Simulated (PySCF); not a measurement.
**Excitation energy of Ra by level of theory**

Ra [Rn] 7s2 (1S) → Ra [Rn] 6d1 7s1 (3D), as a difference of total energies. Computed with PySCF 2.14 in aug-cc-pVTZ-X2C, with scalar relativity by spin-free X2C-1e. Correlated levels: valence: [Rn] frozen. The calculations carry no spin-orbit coupling.

```tsv
method	excitation energy (eV)	error (eV)
UHF	1.375	-0.394
LDA	1.564	-0.205
PBE	1.395	-0.374
PBE0	1.417	-0.352
r2SCAN	1.091	-0.678
MP2 (valence)	1.709	-0.060
SCS-MP2 (valence)	1.854	+0.085
```

Reference: 1.769 eV (measured; NIST levels, between the centres of gravity of the two terms).

Errors of the correlated levels include the incompleteness of this basis and the frozen core.
